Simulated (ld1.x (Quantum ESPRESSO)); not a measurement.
**How hard is this Tc TM potential?**

* Element: Tc
* Generator: ld1.x (Quantum ESPRESSO) 7.5
* Type: norm-conserving Troullier–Martins (Kleinman–Bylander form)
* Functional: PBE
* Relativity: fully relativistic
* Frozen core: [Kr]
* Valence charge: 7
* Reference configuration: 4d5 5s1 5p0 (charge +1)
* Partial waves: 5s (bound): rc 2.70 bohr; 5p (bound, empty): rc 2.95 bohr; 4d (bound): rc 1.85 bohr
* Local potential: the d channel
* Core correction: a·sin(br)/r model core inside 0.85 bohr

Open shells are filled in proportion to 2j + 1 (rel_dist='average').

The pseudo-atom Hamiltonian at the reference potential is diagonalised in spherical Bessel functions j_l(qr) that vanish at 20 bohr, with q² up to the cutoff. All-electron valence levels (Ry): 5s -0.8373, 5p1/2 -0.5161, 5p3/2 -0.4995, 4d3/2 -1.0490, 4d5/2 -1.0273.

Q: How do the lowest levels (Ry) of each channel move with the cutoff, and are there ghosts?

A:

```tsv
cutoff (Ry)	s #1	s #2	s #3	p1/2 #1	p1/2 #2	p1/2 #3	p3/2 #1	p3/2 #2	p3/2 #3	d3/2 #1	d3/2 #2	d5/2 #1	f #1	f #2	Σ f·Δε (mRy)
8	-3.7569	-0.8328	-0.2334	-0.5159	-0.1543	-0.0312	-0.4995	-0.1506	-0.0283	-0.4897	-0.1296	-0.4897	-0.0615	0.0304	2735.5
10	-4.7736	-0.8342	-0.2334	-0.5162	-0.1549	-0.0333	-0.4998	-0.1529	-0.0508	-0.5709	-0.1399	-0.5709	-0.0615	0.0303	2327.9
15	-6.0822	-0.8367	-0.2334	-1.0875	-0.5161	-0.1532	-1.3201	-0.4995	-0.1495	-0.7449	-0.1568	-0.7449	-0.0616	0.0301	1455.7
18	-6.5353	-0.8372	-0.2334	-1.4408	-0.5161	-0.1533	-1.6567	-0.4995	-0.1496	-0.8593	-0.1656	-0.8593	-0.0616	0.0300	882.8
21	-6.6837	-0.8372	-0.2334	-1.6871	-0.5161	-0.1534	-1.8891	-0.4995	-0.1497	-0.9190	-0.1697	-0.9190	-0.0616	0.0300	584.4
30	-6.8100	-0.8373	-0.2336	-2.0114	-0.5161	-0.1535	-2.1967	-0.4995	-0.1498	-1.0056	-0.1753	-1.0056	-0.0616	0.0300	151.6
35	-6.8238	-0.8373	-0.2336	-2.0554	-0.5161	-0.1535	-2.2390	-0.4995	-0.1498	-1.0255	-0.1766	-1.0255	-0.0616	0.0300	51.8
40	-6.8265	-0.8373	-0.2336	-2.0671	-0.5161	-0.1535	-2.2501	-0.4995	-0.1498	-1.0332	-0.1771	-1.0332	-0.0616	0.0300	13.5
45	-6.8267	-0.8373	-0.2336	-2.0729	-0.5161	-0.1535	-2.2553	-0.4995	-0.1498	-1.0350	-0.1772	-1.0350	-0.0616	0.0300	4.6
55	-6.8270	-0.8373	-0.2336	-2.0737	-0.5161	-0.1535	-2.2560	-0.4995	-0.1498	-1.0358	-0.1772	-1.0358	-0.0616	0.0300	0.4
60	-6.8273	-0.8373	-0.2336	-2.0737	-0.5161	-0.1535	-2.2560	-0.4995	-0.1498	-1.0358	-0.1772	-1.0358	-0.0616	0.0300	0.4
400	-6.8281	-0.8373	-0.2336	-2.0743	-0.5161	-0.1535	-2.2566	-0.4995	-0.1498	-1.0359	-0.1772	-1.0359	-0.0616	0.0300	0.0
```

Result: ghost states, extra bound levels that the all-electron valence spectrum of the same l lacks: s at -92.9 eV, p3/2 at -30.7 eV, p1/2 at -28.2 eV (a true bound ghost makes a file unfit for plane-wave use); 10 mRy is reached at 45 Ry and 1 mRy at 50 Ry.

Run time: the calculation behind this took 2.2 s of wall time on one thread (processor not recorded).
